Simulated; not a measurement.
One change: `CC(I)CF` becomes `CC(C)I`.

PBE0-D4/def2-TZVP geometries, multiplicity 1. Each molecule was computed in one conformer, which needn't be the lowest.

Elements past krypton have def2 core potentials.

| property | `CC(I)CF` |
| --- | --- |
| size of the dipole moment (PBE/def2-TZVPP) / D | 2.54 |
| HOMO–LUMO gap (PBE0/def2-TZVPP) / eV | 6.41 |
| size of the dipole moment (ωB97M-V/def2-TZVPP) / D | 2.62 |
| HOMO energy (B3LYP/def2-TZVPP) / eV | -7.05 |
| HOMO–LUMO gap (PBE/def2-TZVPP) / eV | 4.34 |
| LUMO energy (PBE0/def2-TZVPP) / eV | -0.88 |

**Question.** Give the same properties after the change, and the shifts. (An estimate is asked.)

**Answer.** Computed: 
```
                                          property  `CC(C)I`  shift
    size of the dipole moment (PBE/def2-TZVPP) / D      2.16  -0.38
              HOMO–LUMO gap (PBE0/def2-TZVPP) / eV      6.43   0.02
size of the dipole moment (ωB97M-V/def2-TZVPP) / D      2.18  -0.44
               HOMO energy (B3LYP/def2-TZVPP) / eV     -6.91   0.14
               HOMO–LUMO gap (PBE/def2-TZVPP) / eV      4.37   0.03
                LUMO energy (PBE0/def2-TZVPP) / eV     -0.72   0.16
```

Dipoles are sizes alone; their direction can turn.

B3LYP here is the variant with VWN-RPA as its local correlation; programs differ in this.

Spin–orbit coupling is left out; it splits and shifts lone-pair levels of the heavy atoms by tenths of an eV.

Positive LUMOs are unbound, so they and the gaps depend on the basis.

Wall-clock times of runs on species here (11 atoms): PBE0-D4/def2-TZVPP single point (2 runs), 2.2 to 3.1 s each; B97M-V/def2-TZVPP single point, 8 s; wB97M-V/def2-TZVPP single point (2 runs), 9 to 13 s each; PBE0-D4/def2-TZVP relaxation (2 runs), 19 to 28 s each; PBE0-D4/def2-TZVP vibrational analysis, 2 min. They ran on 4 threads of Arm Neoverse V2. The hosts were shared with other jobs. The program was a development build.
